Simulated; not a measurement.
Results of a calculation; reference values are marked as such.
Ionisation ladder of zinc, from Zn XXIV to Zn XXVII. Each ion is in the ground configuration listed by NIST, and IE = E(next ion) - E(this ion). Level of theory: non-relativistic Kohn-Sham, BLYP, spin-polarised, spherical densities, point nucleus; open shells are filled with parallel spins first (a radial shooting solver on a logarithmic mesh with Libxc functionals).

\begin{tabular}{lrrrrrrrr}
species & configuration & E (hartree) & IE, Delta-SCF (eV) & -e(HOMO) (eV) & HOMO & IE, NIST (eV) & kind & error (eV) \\ \hline
Zn XXIV & [He] 2s2 2p3 & -1337.07374 & 2222.5 & 2162.4 & 2p up & 2214 & semi-emp. & +8.5 \\
Zn XXV & [He] 2s2 2p2 & -1255.39729 & 2343.0 & 2282.8 & 2p up & 2358 & semi-emp. & -15.0 \\
Zn XXVI & [He] 2s2 2p1 & -1169.29206 & 2462.5 & 2403.2 & 2p up & 2492 & semi-emp. & -29.0 \\
Zn XXVII & [He] 2s2 & -1078.79769 & 2629.2 & 2585.2 & 2s & 2670 & semi-emp. & -40.7 \\
\end{tabular}

Reference values: NIST Atomic Spectra Database (exp. = measured, semi-emp. = semi-empirical, theory = theoretical value adopted there). Errors are taken from the NIST values before rounding. The ionisation energy per charge of the ion left behind rises most, in proportion, at Zn XXVII ([He] 2s2), from 94.711 to 97.377 eV. Against the entries that are not theoretical the mean signed error is -0.7 % and the largest -1.5 %. Relativity is left out here; it binds the outer s electron of Zn26+ more strongly by about 36 eV or 1.3 % (one-electron estimate). Open shells are spherical and high-spin; term and fine-structure splittings are not resolved.

Time and hardware: 5 timed runs behind this took 0.05 to 3.1 s of wall time each (median 0.06 s), on one thread (processor not recorded).
